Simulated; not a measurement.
H6AlSi2, SMILES `[SiH3][Al-][SiH3]` (charge -1, multiplicity 3).

Z-matrix (Å, degrees):
```
Al
Si 1 2.4597
H 2 1.5023 1 112.37
H 2 1.5076 3 102.76 1 -127.20
H 2 1.5077 3 102.72 4 -105.48
Si 1 2.4597 2 119.26 3 -179.41
H 6 1.5023 1 112.38 2 178.98
H 6 1.5076 7 102.77 1 127.19
H 6 1.5076 7 102.71 8 105.48
```
Charge -1, spin multiplicity 3.

Give the CASSCF energy and the corrected energy for frozen-core SC-NEVPT2@CASSCF(2e,2o)/aug-cc-pVTZ // B3LYP-D3(BJ)/def2-TZVPD run with an electronic-structure code.


| Item | Result |
|---|---|
| CASSCF energy (equal to ROHF for this triplet) | -823.2918 Ha |
| corrected energy | -823.6279 Ha |
